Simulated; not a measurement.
Program: an electronic-structure code.

Input file:

```yaml
crystal:
  periodic: [false, false, false]
  atoms:
    - { symbol: B, position_ang: [0.006912, -0.056283, 0.033438] }
    - { symbol: "N", position_ang: [-0.024503, -0.050754, 1.454114] }
    - { symbol: H, position_ang: [-0.837776, -0.258469, 2.024676] }
    - { symbol: H, position_ang: [0.806625, 0.174424, 1.993137] }
    - { symbol: F, position_ang: [1.169171, 0.24406, -0.585092] }
    - { symbol: O, position_ang: [-1.062106, -0.346122, -0.789726] }
    - { symbol: H, position_ang: [-1.867122, -0.553556, -0.282046] }
basis:
  gaussian: { orbitals: "6-31G*" }
hamiltonian:
  xc: pbe
md:
  timestep: 10.0
  n_steps: 25
  ensemble: nvt_langevin
  temperature: 300.0
  initial_velocities: maxwell_boltzmann
  seed: 455092
  friction: 0.01
```

Command:

```bash
$ dft run input.yaml --threads 2 --pin off --max-ram 3072MiB --backend cpu --events-out ev --progress --plain --runs-dir out
```

Q: What happens when this is run, and what is wrong with the input?

A: The time step is many times too long. The program accepted the input, but its numbers aren't properties of this system. The run was cut off at its time limit.

```
md step     0: t =     0.00 fs  T =   257.1 K  F+E_penalty+E_count = -6975.11751072 eV  E_kin = 0.232668 eV  (26 SCF iters)
md step     1: t =    10.00 fs  T =  4977.9 K  F+E_penalty+E_count = -6974.10379979 eV  E_kin = 4.504141 eV  (33 SCF iters)
md step     2: t =    20.00 fs  T = 59764744.8 K  F+E_penalty+E_count = -6865.91814135 eV  E_kin = 54076.335909 eV  (80 SCF iters)
Error: SIGTERM received: run cancelled behind 526 evaluations of the mean field
```

The PBE/6-31G* dynamics run behind this (7 atoms in its input) was stopped at its time limit after 90 s of wall time on 2 threads of Arm Neoverse V1, with a peak memory of 0.11 GiB. The host was shared, and the program was a development build.
